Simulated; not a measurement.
Dispersion coefficients C6 (hartree bohr^6) between ground-configuration atoms and ions, from the Casimir-Polder integral (3/pi) of alpha_A(iw) alpha_B(iw). Calculated with a radial shooting solver on a logarithmic mesh with Libxc functionals: non-relativistic Kohn-Sham, PBE, spin-polarised, spherical densities, point nucleus; open shells are filled with parallel spins first (spin-orbit coupling, left out, can overturn this in heavy ions). Response by self-consistent Sternheimer equations with the Hartree and adiabatic LDA kernel. For heavy and open-shell atoms this level of theory can miss by tens of per cent.

\begin{tabular}{lrrrrrrrr}
C6 & Ti & Cm & Hf & H & Ac & Nb2+ & Cf+ & He+ \\ \hline
Ti & 1163 &  &  &  &  &  &  &  \\
Cm & 2099 & 3844 &  &  &  &  &  &  \\
Hf & 1397 & 2516 & 1680 &  &  &  &  &  \\
H & 92.89 & 161.7 & 113.1 & 8.668 &  &  &  &  \\
Ac & 2468 & 4536 & 2956 & 187.9 & 5359 &  &  &  \\
Nb2+ & 208.9 & 362.3 & 258.4 & 21.11 & 417.8 & 57.45 &  &  \\
Cf+ & 1140 & 2086 & 1371 & 89.77 & 2457 & 207.8 & 1139 &  \\
He+ & 7.198 & 12.45 & 9.092 & 0.7987 & 14.19 & 2.452 & 7.461 & 0.1163 \\
\end{tabular}

Static polarisabilities (bohr^3): Ti ([Ar] 3d2 4s2) 101.4, Cm ([Rn] 5f7 6d1 7s2) 212.8, Hf ([Xe] 4f14 5d2 6s2) 119.8, H (1s1) 5.620, Ac ([Rn] 6d1 7s2) 260.1, Nb2+ ([Kr] 4d3) 11.08, Cf+ ([Rn] 5f10 7s1) 113.6, He+ (1s1) 0.3120. The combination rule 2 Ca Cb / ((alpha_b/alpha_a) Ca + (alpha_a/alpha_b) Cb) gives 5.826 for He+-Cf+, against 7.461 from the integral.

Time and hardware: 8 timed runs behind this took 0.06 to 2.6 s of wall time each (median 1.3 s), on one thread (processor not recorded).
